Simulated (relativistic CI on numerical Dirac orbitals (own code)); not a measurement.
## Sg XXXVI: computed level list

Calculated at this level of theory: Dirac-Coulomb-Breit CI, separate exchange-only KLI orbitals for each configuration, a model potential for QED, unscaled Slater integrals (own radial code, finite nucleus).

Configuration list (outside the closed core [Kr] 4d10 4f14): 5s²5p⁶5d³, 5s²5p⁶5d²5f, 5s²5p⁵5d⁴, 5s²5p⁶5d²5g, 5s²5p⁶5d²6s, 5s²5p⁵5d³5f, 5s5p⁶5d⁴, 5s²5p⁶5d5f6s, 5s²5p⁶5d²6p, 5s²5p⁵5d³5g, 5s5p⁶5d³5f, 5s²5p⁶5d5f5g, 5s²5p⁶5d6s6p, 5s²5p⁶5d²6d, 5s5p⁶5d³5g, 5s²5p⁶5d²7s, 5s²5p⁶5d²6g, 5s²5p⁶5d²7d, 5s5p⁶5d³6s, 5s²5p⁶5d²8s, 5s²5p⁶5d²8d, 5s²5p⁶5d5f², 5s²5p⁶5f³, 5s²5p⁶5f²5g, 5s²5p⁶5f²6s, 5s²5p⁵5d5f³, 5s²5p⁶5d6s², 5s²5p⁶5f6s², 5s²5p⁶5g6s², 5s²5p⁵5d5f6s², 5s²5p⁶5d6p², 5s²5p⁶5f6p², 5s²5p⁶5g6p², 5s²5p⁶6s6p², 5s²5p⁵5d5f6p². Double excitations out of closed p, d and f shells are left out; levels of such configurations are missing from the list, as are those of other unlisted configurations, and high levels can miss mixing partners. These lack a partner that the ground configuration has and come out too high: 5s²5p⁶5d²6p, 5s²5p⁵5d³5g, 5s5p⁶5d³5f, 5s²5p⁶5d²6d, 5s5p⁶5d³5g.

The lowest level is 5s²5p⁶5d³ ⁴F3/2, with 42 % of that term; Hund's rules for 5s²5p⁶5d³ give ⁴F with J = 3/2, in agreement.

| No. | Configuration | Term | J | E (eV) | % | Next component (%) | Landé g | Lifetime (s) |
| --- | --- | --- | --- | --- | --- | --- | --- | --- |
| 1 | 5s²5p⁶5d³ | ⁴F | 3/2 | 0.000 | 42 | 40 ²D | 0.742 |  |
| 2 | 5s²5p⁶5d³ | ⁴F | 5/2 | 25.583 | 80 | 17 ²D | 1.061 | 5.05e-06 |
| 3 | 5s²5p⁶5d³ | ⁴P | 3/2 | 27.250 | 38 | 33 ⁴F | 1.170 | 6.45e-06 |
| 4 | 5s²5p⁶5d³ | ²H | 9/2 | 28.833 | 48 | 40 ²G | 1.033 |  |
| 5 | 5s²5p⁶5d³ | ²G | 7/2 | 28.876 | 50 | 28 ⁴F | 1.039 | 1.53e-03 |
| 6 | 5s²5p⁶5d³ | ⁴P | 1/2 | 28.979 | 56 | 43 ²P | 1.802 | 1.69e-05 |
| 7 | 5s²5p⁶5d³ | ²D | 5/2 | 36.170 | 47 | 28 ⁴P | 1.226 | 5.45e-05 |
| 8 | 5s²5p⁶5d³ | ⁴F | 7/2 | 54.005 | 69 | 27 ²G | 1.136 | 2.85e-06 |
| 9 | 5s²5p⁶5d³ | ⁴F | 9/2 | 55.604 | 49 | 40 ²H | 1.136 | 4.85e-06 |
| 10 | 5s²5p⁶5d³ | ⁴P | 3/2 | 56.945 | 40 | 37 ²D | 1.113 | 2.53e-06 |
| 11 | 5s²5p⁶5d³ | ²P | 1/2 | 57.853 | 56 | 43 ⁴P | 1.528 | 3.75e-06 |
| 12 | 5s²5p⁶5d³ | ⁴P | 5/2 | 57.946 | 45 | 31 ²D | 1.323 | 4.53e-06 |
| 13 | 5s²5p⁶5d³ | ²H | 11/2 | 58.501 | 99 | 1 5s²5p⁵5d³5f ²H | 1.087 | 1.23e-05 |
| 14 | 5s²5p⁶5d³ | ²D | 5/2 | 60.982 | 44 | 42 ²F | 1.084 | 7.73e-06 |
| 15 | 5s²5p⁶5d³ | ²F | 7/2 | 61.043 | 75 | 22 ²G | 1.085 | 9.62e-06 |
| 16 | 5s²5p⁶5d³ | ²D | 3/2 | 67.567 | 82 | 13 ²P | 0.863 | 4.94e-06 |
| 17 | 5s²5p⁶5d³ | ²G | 9/2 | 84.044 | 48 | 40 ⁴F | 1.174 | 2.45e-06 |
| 18 | 5s²5p⁶5d³ | ²P | 3/2 | 88.013 | 44 | 39 ²D | 1.161 | 2.33e-06 |
| 19 | 5s²5p⁶5d³ | ²D | 5/2 | 91.449 | 59 | 21 ²F | 1.177 | 1.98e-06 |
| 20 | 5s²5p⁵5d⁴ | ⁴P° | 3/2 | 148.141 | 21 | 19 ⁴D° | 1.434 | 1.03e-10 |
| 21 | 5s²5p⁵5d⁴ | ⁴D° | 5/2 | 170.994 | 26 | 26 ⁶D° | 1.491 | 1.01e-10 |
| 22 | 5s²5p⁵5d⁴ | ⁴P° | 1/2 | 174.092 | 27 | 23 ²P° | 1.740 | 5.11e-11 |
| 23 | 5s²5p⁵5d⁴ | ⁴D° | 7/2 | 174.296 | 24 | 21 ²F° | 1.273 | 1.03e-10 |
| 24 | 5s²5p⁵5d⁴ | ⁴F° | 9/2 | 174.565 | 29 | 21 ⁴G° | 1.209 | 1.26e-10 |
| 25 | 5s²5p⁵5d⁴ | ²D° | 3/2 | 174.715 | 26 | 23 ⁴F° | 1.289 | 1.06e-10 |
| 26 | 5s²5p⁵5d⁴ | ⁴G° | 11/2 | 176.697 | 32 | 28 ²H° | 1.155 | 1.89e-10 |
| 27 | 5s²5p⁵5d⁴ | ²G° | 7/2 | 177.071 | 23 | 20 ²F° | 1.080 | 8.30e-11 |
| 28 | 5s²5p⁵5d⁴ | ⁴F° | 5/2 | 178.808 | 24 | 22 ²F° | 1.050 | 8.70e-11 |
| 29 | 5s²5p⁵5d⁴ | ⁴D° | 3/2 | 179.893 | 22 | 18 ⁴P° | 1.415 | 8.44e-11 |
| 30 | 5s²5p⁵5d⁴ | ⁴D° | 5/2 | 181.194 | 24 | 18 ⁴F° | 1.249 | 6.67e-11 |
| 31 | 5s²5p⁵5d⁴ | ²G° | 9/2 | 182.611 | 31 | 21 ⁴F° | 1.127 | 2.10e-10 |
| 32 | 5s²5p⁵5d⁴ | ⁴F° | 7/2 | 183.444 | 25 | 23 ²F° | 1.144 | 1.41e-10 |
| 33 | 5s²5p⁵5d⁴ | ⁴G° | 5/2 | 186.223 | 31 | 31 ²F° | 0.831 | 3.07e-12 |
| 34 | 5s²5p⁵5d⁴ | ⁴D° | 1/2 | 189.988 | 33 | 26 ²P° | 0.745 | 1.37e-12 |
| 35 | 5s²5p⁵5d⁴ | ²D° | 3/2 | 190.082 | 32 | 25 ⁴F° | 0.823 | 2.25e-12 |
| 36 | 5s²5p⁵5d⁴ | ⁶D° | 7/2 | 197.813 | 31 | 16 ⁴D° | 1.365 | 7.20e-11 |
| 37 | 5s²5p⁵5d⁴ | ⁶D° | 9/2 | 198.264 | 30 | 15 ⁴H° | 1.263 | 1.69e-10 |
| 38 | 5s²5p⁵5d⁴ | ⁶D° | 3/2 | 199.721 | 22 | 18 ²P° | 1.464 | 4.42e-11 |
| 39 | 5s²5p⁵5d⁴ | ⁴P° | 1/2 | 200.053 | 32 | 30 ⁴D° | 1.526 | 1.24e-10 |
| 40 | 5s²5p⁵5d⁴ | ⁴G° | 11/2 | 200.647 | 32 | 24 ⁴H° | 1.200 | 1.76e-10 |
| 41 | 5s²5p⁵5d⁴ | ⁴F° | 5/2 | 201.492 | 24 | 22 ⁶P° | 1.326 | 1.12e-10 |
| 42 | 5s²5p⁵5d⁴ | ⁴D° | 7/2 | 201.869 | 29 | 19 ⁴F° | 1.140 | 4.75e-11 |
| 43 | 5s²5p⁵5d⁴ | ⁴H° | 13/2 | 202.697 | 45 | 45 ⁴I° | 1.155 | 1.17e-10 |
| 44 | 5s²5p⁵5d⁴ | ⁴D° | 5/2 | 202.788 | 38 | 14 ⁴P° | 1.288 | 2.96e-11 |
| 45 | 5s²5p⁵5d⁴ | ⁴F° | 7/2 | 203.531 | 28 | 24 ⁴G° | 1.189 | 5.25e-11 |
| 46 | 5s²5p⁵5d⁴ | ⁴G° | 11/2 | 203.549 | 30 | 25 ²I° | 1.166 | 2.21e-10 |
| 47 | 5s²5p⁵5d⁴ | ⁴H° | 9/2 | 203.578 | 26 | 20 ²G° | 1.155 | 5.36e-11 |
| 48 | 5s²5p⁵5d⁴ | ⁴P° | 3/2 | 203.648 | 28 | 22 ⁴F° | 1.333 | 5.74e-11 |
| 49 | 5s²5p⁵5d⁴ | ⁴F° | 5/2 | 204.188 | 20 | 20 ²D° | 1.129 | 9.92e-11 |
| 50 | 5s²5p⁵5d⁴ | ²K° | 15/2 | 204.326 | 52 | 48 ⁴I° | 1.127 | 2.75e-03 |
| 51 | 5s²5p⁵5d⁴ | ²H° | 9/2 | 204.678 | 33 | 26 ⁴G° | 1.076 | 4.59e-11 |
| 52 | 5s²5p⁵5d⁴ | ⁴D° | 7/2 | 205.384 | 24 | 18 ²G° | 1.142 | 3.70e-11 |
| 53 | 5s²5p⁵5d⁴ | ²H° | 11/2 | 205.976 | 50 | 19 ⁴H° | 1.083 | 2.71e-11 |
| 54 | 5s²5p⁵5d⁴ | ²G° | 9/2 | 206.240 | 33 | 28 ⁴G° | 1.141 | 5.81e-11 |
| 55 | 5s²5p⁵5d⁴ | ²F° | 5/2 | 206.611 | 40 | 20 ⁴G° | 1.006 | 5.32e-11 |
| 56 | 5s²5p⁶5d²5f | ⁴H° | 7/2 | 207.318 | 33 | 33 ²G° | 0.887 | 5.17e-11 |
| 57 | 5s²5p⁵5d⁴ | ²I° | 13/2 | 207.677 | 55 | 30 ⁴H° | 1.101 | 2.10e-10 |
| 58 | 5s²5p⁶5d²5f | ⁴I° | 9/2 | 207.895 | 47 | 30 ²H° | 0.856 | 5.54e-11 |
| 59 | 5s²5p⁵5d⁴ | ⁴F° | 3/2 | 208.307 | 35 | 31 ²D° | 0.927 | 2.33e-11 |
| 60 | 5s²5p⁵5d⁴ | ⁴D° | 7/2 | 208.438 | 24 | 19 ²F° | 1.167 | 2.23e-11 |
| 61 | 5s²5p⁵5d⁴ | ⁴G° | 11/2 | 210.115 | 49 | 21 ²H° | 1.175 | 7.98e-11 |
| 62 | 5s²5p⁵5d⁴ | ²D° | 3/2 | 211.135 | 27 | 20 ⁴F° | 1.139 | 1.77e-11 |
| 63 | 5s²5p⁵5d⁴ | ²F° | 5/2 | 211.968 | 31 | 16 ⁴D° | 1.135 | 2.08e-11 |
| 64 | 5s²5p⁵5d⁴ | ²H° | 9/2 | 212.038 | 27 | 20 ⁴F° | 1.101 | 1.82e-11 |
| 65 | 5s²5p⁵5d⁴ | ⁴D° | 1/2 | 212.083 | 60 | 14 ²P° | 0.635 | 7.24e-11 |
| 66 | 5s²5p⁵5d⁴ | ⁴P° | 5/2 | 213.056 | 23 | 22 ²D° | 1.171 | 5.22e-11 |
| 67 | 5s²5p⁵5d⁴ | ²D° | 3/2 | 213.073 | 22 | 21 ⁴D° | 1.162 | 2.10e-11 |
| 68 | 5s²5p⁵5d⁴ | ⁴D° | 7/2 | 213.882 | 28 | 18 ⁴G° | 1.157 | 2.56e-11 |
| 69 | 5s²5p⁶5d²5f | ²P° | 1/2 | 214.416 | 25 | 17 5s²5p⁵5d⁴ ⁴D° | 1.023 | 8.97e-13 |
| 70 | 5s²5p⁵5d⁴ | ²H° | 11/2 | 215.069 | 49 | 18 ⁴G° | 1.093 | 2.79e-11 |

Energies count from the lowest computed level; ° marks odd parity; lifetimes are radiative, by E1, M1, E2, M2, E3 decay to levels of this space only; some are left blank where a channel outside the calculation adds to the decay or the decay crosses a small, uncertain gap.

The mean weight of the leading LS term, summed over parents, in these 70 levels is 38 %, and that of the leading jj configuration (from the same eigenvectors) 93 %, so jj coupling describes them better and the LS labels are nominal.

At this charge energies of transitions that change n are usually good to better than 1 %, and those within a shell (Δn = 0) to a few per cent. Terms inside the open d or f shell come out 10 to 20 % too wide with unscaled integrals.

LS names give the leading component of a level, which can be under half, so a name can repeat, a term be missing and a line seem to break the LS rules.

Run time: the calculation behind this needed 15 s (wall time) on one thread of Arm Neoverse V1. The host was shared with other jobs.
